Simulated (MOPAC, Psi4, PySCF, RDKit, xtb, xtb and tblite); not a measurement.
Two geometries of SMILES CCOCC (C₄H₁₀O), singlet, relaxed at GFN2-xTB with one dihedral held; other torsions can differ between them too.

Structure A

```
15

C     -2.0427     0.0468    -0.1253
C     -1.0496    -1.0367     0.2622
O      0.1920    -0.7465    -0.3342
C      1.1911    -1.6931    -0.0386
C      2.4779    -1.2779    -0.7329
H     -2.1477     0.0804    -1.2060
H     -1.6847     1.0138     0.2165
H     -3.0106    -0.1575     0.3238
H     -0.9382    -1.0803     1.3586
H     -1.4071    -2.0235    -0.0766
H      0.8750    -2.6921    -0.3826
H      1.3445    -1.7485     1.0521
H      2.7838    -0.2954    -0.3848
H      2.3178    -1.2288    -1.8063
H      3.2646    -1.9961    -0.5193
```

Structure B

```
15

C     -2.2218     0.0073    -0.0666
C     -1.0698    -0.9592     0.1788
O      0.2222    -0.5858    -0.2839
C      0.3893     0.6487    -0.9444
C      1.8624     0.7708    -1.3079
H     -2.3781     0.1781    -1.1286
H     -2.0510     0.9623     0.4237
H     -3.1270    -0.4313     0.3459
H     -0.9758    -1.1334     1.2597
H     -1.3055    -1.9212    -0.2972
H      0.0999     1.4871    -0.2941
H     -0.2206     0.6927    -1.8588
H      2.1531    -0.0548    -1.9511
H      2.4687     0.7347    -0.4073
H      2.0409     1.7099    -1.8246
```

Which is lower in energy at the level PBE0-D3(BJ)/def2-TZVP // GFN2-xTB in Psi4, and by how much?

A is lower, by 25.96 kJ/mol (dihedral C1–C2–O3–C4: 180° in A, 0° in B).

E(B) − E(A) in kJ/mol at the other levels, on the same two geometries: GFN2-xTB (xtb and tblite) 17.89; MMFF94 // GFN2-xTB (RDKit) 28.04; PBE0/def2-TZVP // GFN2-xTB (Psi4) 27.13; PBE/def2-TZVP // GFN2-xTB (Psi4) 27.04; PBE-D3(BJ)/def2-TZVP // GFN2-xTB (Psi4) 25.70; UFF // GFN2-xTB (RDKit) 49.81; PM6, restricted, heats of formation // GFN2-xTB (MOPAC) 0.91; PM7, restricted, heats of formation // GFN2-xTB (MOPAC) 7.42; GFN1-xTB // GFN2-xTB (xtb) 10.13; restricted B3LYP/6-31G*, spherical d // GFN2-xTB (PySCF) 27.07; restricted B3LYP/6-311+G**, spherical d, density fitting // GFN2-xTB (PySCF) 27.85; restricted Hartree-Fock/6-31G*, spherical d // GFN2-xTB (PySCF) 29.11; restricted BP86/6-31G*, spherical d // GFN2-xTB (PySCF) 26.57.
